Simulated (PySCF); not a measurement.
## A small calculation by hand: dipole moment from atomic charges

Ga(Cl)2(OH)(OH2) (Cl₂GaH₃O₂), SMILES O.[OH][Ga]([Cl])[Cl] (of its parts, which are bonded in the computed structure), neutral, multiplicity 1. Atoms are numbered in the order given.

```xyz
8

Ga    -0.1198     0.1410    -0.1004
Cl     1.5973     0.0456    -1.4044
Cl     0.2152     0.2237     2.0456
O     -1.6781     0.8058    -0.7290
H     -1.6079     1.5158    -1.3784
O     -1.1064    -1.6952    -0.1159
H     -1.9629    -1.3587    -0.4463
H     -1.2514    -1.9921     0.7981
```
Charge 0, spin multiplicity 1.

Geometry: B3LYP-D3(BJ)/def2-SVP. The structure was generated by enumeration; whether it is a known compound was not checked. Other conformers were not sampled.

Charges (e) from ωB97X/def2-TZVP run with PySCF:

```
atom  ESP fit  Mulliken
----  -------  --------
Ga1     0.663     0.607
Cl2    -0.270    -0.270
Cl3    -0.288    -0.298
O4     -0.791    -0.623
H5      0.437     0.333
O6     -0.611    -0.512
H7      0.442     0.386
H8      0.418     0.375
```

The dipole moment of the full density is 3.53 D.

Task: What dipole moment does each set of point charges give, and which comes closer to that of the density?

Result: 
μ = Σ q r, and 1 e Å = 4.8032 D.
ESP fit: Σ q r = (-0.663, -0.356, -0.095) e Å, |μ| = 3.64 D.
Mulliken: Σ q r = (-0.719, -0.394, -0.110) e Å, |μ| = 3.97 D.
ESP fit comes closer in size. Point charges leave out the atoms' own dipoles (lone pairs, polarised bonds); fits to the potential absorb them, partitions of the density don't.
